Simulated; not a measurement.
Total energies of CH₂Cl₂OSi.

```xyz
7

Cl    0.636    1.806    0.966
C    -0.024    0.878   -0.427
O    -0.143   -0.468   -0.190
Si    0.221   -1.364    1.160
Cl   -0.352   -3.215    0.381
H    -1.002    1.310   -0.636
H     0.663    1.054   -1.254
```

Charge 0, multiplicity 1. The bonds changed during the relaxation, so this is another structure than the one it started from. Geometry: relaxed with PBE0-D4/def2-TZVP. Basis def2-TZVPP.

RPA on PBE orbitals: Hartree–Fock energy of these orbitals -1321.90007 Eh, correlation -1.42461 Eh (frozen core).

```json
{"functional": "LDA (SPW92)", "energy without D4 (Eh)": "-1319.55411", "D4 term (kJ/mol)": "–"}
{"functional": "revPBE", "energy without D4 (Eh)": "-1324.30199", "D4 term (kJ/mol)": "-57.9"}
{"functional": "r2SCAN", "energy without D4 (Eh)": "-1324.41910", "D4 term (kJ/mol)": "-4.7"}
{"functional": "B97M-V", "energy without D4 (Eh)": "-1324.23170", "D4 term (kJ/mol)": "–"}
{"functional": "PBE0", "energy without D4 (Eh)": "-1324.01625", "D4 term (kJ/mol)": "-16.9"}
{"functional": "B3LYP", "energy without D4 (Eh)": "-1324.61710", "D4 term (kJ/mol)": "-32.7"}
{"functional": "r2SCANh", "energy without D4 (Eh)": "-1324.40715", "D4 term (kJ/mol)": "-5.1"}
{"functional": "r2SCAN0", "energy without D4 (Eh)": "-1324.39059", "D4 term (kJ/mol)": "-5.6"}
{"functional": "BHLYP", "energy without D4 (Eh)": "-1324.50553", "D4 term (kJ/mol)": "-26.5"}
{"functional": "CAM-B3LYP", "energy without D4 (Eh)": "-1324.55693", "D4 term (kJ/mol)": "-17.4"}
{"functional": "LC-ωPBE", "energy without D4 (Eh)": "-1324.14290", "D4 term (kJ/mol)": "–"}
{"functional": "ωB97M-V", "energy without D4 (Eh)": "-1324.47420", "D4 term (kJ/mol)": "–"}
{"functional": "B2PLYP", "energy without D4 (Eh)": "-1324.10740", "D4 term (kJ/mol)": "–"}
{"functional": "PBE-QIDH", "energy without D4 (Eh)": "-1323.74439", "D4 term (kJ/mol)": "–"}
```

Question: Give the same for PBE, BLYP, HSE06 (plane-wave form), ωB97X-V. (Estimate.)

Answer: the program gave:
```
             functional  energy without D4 (Eh)  D4 term (kJ/mol)
                    PBE             -1323.91811             -20.0
                   BLYP             -1324.53832             -44.0
HSE06 (plane-wave form)             -1323.98924             -15.9
                ωB97X-V             -1324.34506                 –
```

B3LYP takes the VWN-RPA correlation (the form of Gaussian; ORCA's B3LYP/G). HSE06 is the plane-wave form, built on full-range PBE exchange. The double hybrids freeze the cores in their second-order part.

LC-ωPBE has ω = 0.4 bohr⁻¹.

Wall-clock times of runs on this molecule (7 atoms): LC-wPBE/def2-TZVPP single point, 3.7 s; PBE0-D4/def2-TZVPP single point, 4.7 s; wB97X-V/def2-TZVPP single point, 12 s; wB97M-V/def2-TZVPP single point, 18 s; PBE0-D4/def2-TZVP relaxation, 44 s; PBE0-D4/def2-TZVP vibrational analysis, 2.8 min. They ran on 2 threads of Arm Neoverse V1. The hosts were shared with other jobs. The program was a development build.
